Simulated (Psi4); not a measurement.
C4H11As, charge +2, triplet, at the geometry of the source list (a state made from the parent by changing its charge; the spin is typed, not shown lowest); HF/def2-SV(P) run with Psi4 1.11.

The Psi4 input:
```
memory 2 GB

molecule mol {
2 3
C    -0.087400    1.168800    0.761600
C     0.008200   -0.094900   -0.083600
C    -0.105000   -1.324500    0.813300
C    -1.109400   -0.107100   -1.122300
As    1.773000   -0.196900   -1.066200
H    -1.037600    1.200900    1.296900
H    -0.022600    2.058900    0.133800
H     0.717700    1.202800    1.496600
H    -0.025700   -2.240600    0.222600
H    -1.055400   -1.335100    1.343900
H     0.698400   -1.327200    1.552400
H    -1.060600   -1.016300   -1.727100
H    -1.019500    0.754200   -1.789500
H    -2.088800   -0.067000   -0.641700
H     1.818900    1.275200   -1.361100
H     2.595800    0.048900    0.170400
}

set {
  basis def2-sv(p)
  reference uhf
}

energy('scf')
print_variables()
```

Problem. Write the output that Psi4 gives for this input, abridged.

Solution. 
```
   => Loading Basis Set <=

    Name: DEF2-SV(P)
    Role: ORBITAL
    Keyword: BASIS

         ---------------------------------------------------------
                                   SCF
               by Justin Turney, Rob Parrish, Andy Simmonett
                          and Daniel G. A. Smith
                              UHF Reference
         ---------------------------------------------------------

  ==> Geometry <==

    Molecular point group: c1
    Full point group: C1

    Geometry (in Angstrom), charge = 2, multiplicity = 3:

       Center              X                  Y                   Z               Mass
    ------------   -----------------  -----------------  -----------------  -----------------
         C           -0.959213053073     1.306743010545     1.319409478817    12.000000000000
         C           -0.863613053073     0.043043010545     0.474209478817    12.000000000000
         C           -0.976813053073    -1.186556989455     1.371109478817    12.000000000000
         C           -1.981213053073     0.030843010545    -0.564490521183    12.000000000000
         AS           0.901186946927    -0.058956989455    -0.508390521183    74.921594570000
         H           -1.909413053073     1.338843010545     1.854709478817     1.007825032230
         H           -0.894413053073     2.196843010545     0.691609478817     1.007825032230
         H           -0.154113053073     1.340743010545     2.054409478817     1.007825032230
         H           -0.897513053073    -2.102656989455     0.780409478817     1.007825032230
         H           -1.927213053073    -1.197156989455     1.901709478817     1.007825032230
         H           -0.173413053073    -1.189256989455     2.110209478817     1.007825032230
         H           -1.932413053073    -0.878356989455    -1.169290521183     1.007825032230
         H           -1.891313053073     0.892143010545    -1.231690521183     1.007825032230
         H           -2.960613053073     0.070943010545    -0.083890521183     1.007825032230
         H            0.947086946927     1.413143010545    -0.803290521183     1.007825032230
         H            1.723986946927     0.186843010545     0.728209478817     1.007825032230

  Running in c1 symmetry.

  Rotational constants: A =      0.14797  B =      0.06509  C =      0.06502 [cm^-1]
  Rotational constants: A =   4435.96090  B =   1951.33750  C =   1949.37084 [MHz]
  Nuclear repulsion =  368.309166842022023

  Charge       = 2
  Multiplicity = 3
  Electrons    = 66
  Nalpha       = 34
  Nbeta        = 32

  ==> Algorithm <==

  SCF Algorithm Type is DF.
  DIIS enabled.
  MOM disabled.
  Fractional occupation disabled.
  Guess Type is SAD.
  Energy threshold   = 1.00e-06
  Density threshold  = 1.00e-06
  Integral threshold = 1.00e-12

  ==> Primary Basis <==

  Basis Set: DEF2-SV(P)
    Blend: DEF2-SV(P)
    Number of shells: 58
    Number of basis functions: 110
    Number of Cartesian functions: 117
    Spherical Harmonics?: true
    Max angular momentum: 2

   => Loading Basis Set <=

    Name: (DEF2-SV(P) AUX)
    Role: JKFIT
    Keyword: DF_BASIS_SCF

  ==> Integral Setup <==

  SCF_SUBTYPE=INCORE selected. In-core MEM_DF algorithm will be used.
  Using in-core AOs.

  ==> MemDFJK: Density-Fitted J/K Matrices <==

    J tasked:                   Yes
    K tasked:                   Yes
    wK tasked:                   No
    Algorithm:                 Core
    Schwarz Cutoff:           1E-12
    Mask sparsity (%):       0.7603
    Fitting Condition:        1E-10

   => Auxiliary Basis Set <=

  Basis Set: (DEF2-SV(P) AUX)
    Blend: DEF2-UNIVERSAL-JKFIT
    Number of shells: 226
    Number of basis functions: 764
    Number of Cartesian functions: 947
    Spherical Harmonics?: true
    Max angular momentum: 5

  Minimum eigenvalue in the overlap matrix is 2.0450165279E-03.
  Reciprocal condition number of the overlap matrix is 3.0007304080E-04.
    Using symmetric orthogonalization.

[...]
   @DF-UHF iter  69: -2390.73749194372022   -2.74283e-05   1.11514e-04 ADIIS/DIIS
   @DF-UHF iter  70: -2390.73732362281453    1.68321e-04   1.06623e-04 ADIIS/DIIS
   @DF-UHF iter  71: -2390.73730043573050    2.31871e-05   1.03847e-04 ADIIS/DIIS
   @DF-UHF iter  72: -2390.73724551535861    5.49204e-05   1.05488e-04 ADIIS/DIIS
   @DF-UHF iter  73: -2390.73718719058343    5.83248e-05   9.97872e-05 DIIS
   @DF-UHF iter  74: -2390.73737536069666   -1.88170e-04   1.03178e-04 ADIIS/DIIS
   @DF-UHF iter  75: -2390.73734648874506    2.88720e-05   1.10362e-04 ADIIS/DIIS
   @DF-UHF iter  76: -2390.73738784411489   -4.13554e-05   1.16406e-04 ADIIS/DIIS
   @DF-UHF iter  77: -2390.73650573002897    8.82114e-04   3.94859e-05 DIIS
   @DF-UHF iter  78: -2390.73612324472515    3.82485e-04   5.18366e-05 DIIS
   @DF-UHF iter  79: -2390.73824032039738   -2.11708e-03   9.61225e-05 DIIS
   @DF-UHF iter  80: -2390.73804955941205    1.90761e-04   8.77719e-05 DIIS
   @DF-UHF iter  81: -2390.73680322148357    1.24634e-03   3.92328e-05 DIIS
   @DF-UHF iter  82: -2390.73660717509847    1.96046e-04   4.50933e-05 DIIS
   @DF-UHF iter  83: -2390.73622681052711    3.80365e-04   7.44184e-05 DIIS
   @DF-UHF iter  84: -2390.73618848274464    3.83278e-05   7.09047e-05 DIIS
   @DF-UHF iter  85: -2390.73680347628851   -6.14994e-04   5.19869e-05 DIIS
   @DF-UHF iter  86: -2390.73687995535283   -7.64791e-05   5.48721e-05 DIIS
   @DF-UHF iter  87: -2390.73759890156225   -7.18946e-04   6.07785e-05 DIIS
   @DF-UHF iter  88: -2390.73665137383341    9.47528e-04   5.26539e-05 DIIS
   @DF-UHF iter  89: -2390.73682823103991   -1.76857e-04   7.68848e-05 DIIS
   @DF-UHF iter  90: -2390.73686030418503   -3.20731e-05   7.49898e-05 DIIS
   @DF-UHF iter  91: -2390.73681900582142    4.12984e-05   7.50714e-05 DIIS
   @DF-UHF iter  92: -2390.73649860897194    3.20397e-04   9.13174e-05 DIIS
   @DF-UHF iter  93: -2390.73652216837854   -2.35594e-05   8.65036e-05 DIIS
   @DF-UHF iter  94: -2390.73648000990215    4.21585e-05   8.66264e-05 DIIS
   @DF-UHF iter  95: -2390.73606024389119    4.19766e-04   9.41364e-05 DIIS
   @DF-UHF iter  96: -2390.73654406388596   -4.83820e-04   9.46049e-05 DIIS
   @DF-UHF iter  97: -2390.73662064702148   -7.65831e-05   9.10647e-05 DIIS
   @DF-UHF iter  98: -2390.73781674232214   -1.19610e-03   7.59465e-05 DIIS
   @DF-UHF iter  99: -2390.73676054551834    1.05620e-03   7.68728e-05 DIIS
   @DF-UHF iter 100: -2390.73672146534500    3.90802e-05   8.24629e-05 DIIS

PsiException: Could not converge SCF iterations in 100 iterations.

  Failed to converge.

Traceback (most recent call last):
  File "psi4", line 375, in <module>
  File "<string>", line 37, in <module>
  File "site-packages/psi4/driver/driver.py", line 533, in energy
  File "site-packages/psi4/driver/procrouting/proc.py", line 2760, in run_scf
  File "site-packages/psi4/driver/procrouting/proc.py", line 2047, in scf_helper
  File "site-packages/psi4/driver/procrouting/scf_proc/scf_iterator.py", line 93, in scf_compute_energy
  File "site-packages/psi4/driver/procrouting/scf_proc/scf_iterator.py", line 86, in scf_compute_energy
  File "site-packages/psi4/driver/procrouting/scf_proc/scf_iterator.py", line 609, in scf_iterate

psi4.driver.p4util.exceptions.SCFConvergenceError: Could not converge SCF iterations in 100 iterations.

Printing out the relevant lines from the Psithon --> Python processed input file:
    H     2.595800    0.048900    0.170400
    ""","mol")
    core.IO.set_default_namespace("mol")
    core.set_global_option("BASIS", "def2-sv(p)")
    core.set_global_option("REFERENCE", "uhf")
--> energy('scf')
    print_variables()

!-------------------------------------------------------!
!                                                       !
!  Could not converge SCF iterations in 100 iterations. !
!                                                       !
!-------------------------------------------------------!
```

The run did not converge; its last values are not results.
